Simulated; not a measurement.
A geometry optimisation was started from the structure below. MoF5 (intended: SMILES [F][Mo]([F])([F])([F])[F]), all coordinates scaled by 0.88.

```xyz
6

Mo     0.0357    -0.0308     0.1271
F      0.4449    -0.3792     1.5554
F     -1.2266     0.5250    -0.7397
F      0.8922     1.2131     0.3058
F      0.6005     0.0078    -1.3987
F     -0.7467    -1.3359     0.1501
```
Charge 0, spin multiplicity 2.

Method: PBE0/def2-TZVP with def2 ECPs, unrestricted as run.

After 12 energy evaluations the energy has fallen by 1230.2 kJ/mol and the intended bonds are there. The end point (C2v): minimum.

Final geometry:
Bond lengths (Å): Mo1–F2 1.789, Mo1–F3 1.809, Mo1–F4 1.863, Mo1–F5 1.808, Mo1–F6 1.863; angles (°): F2–Mo1–F3 124.1, F2–Mo1–F4 90.9, F2–Mo1–F5 124.7, F2–Mo1–F6 91.0, F3–Mo1–F4 89.5, F3–Mo1–F5 111.2, F3–Mo1–F6 89.5, F4–Mo1–F5 89.4, F4–Mo1–F6 178.1, F5–Mo1–F6 89.5.

At the end point <S²> = 0.75. Spin–orbit coupling is left out, which matters for heavy atoms. The multiplicity was held at 2; other spin states were not compared, and one may lie lower. Bonds are judged by distance (1.2 times the sum of covalent radii, 1.32 for bridging hydrogen, 1.5 where pieces are held stiffly; atoms across a flat four-ring of two O, N, S or halogen bridges, and doubly bridged s-block atoms, are not joined).
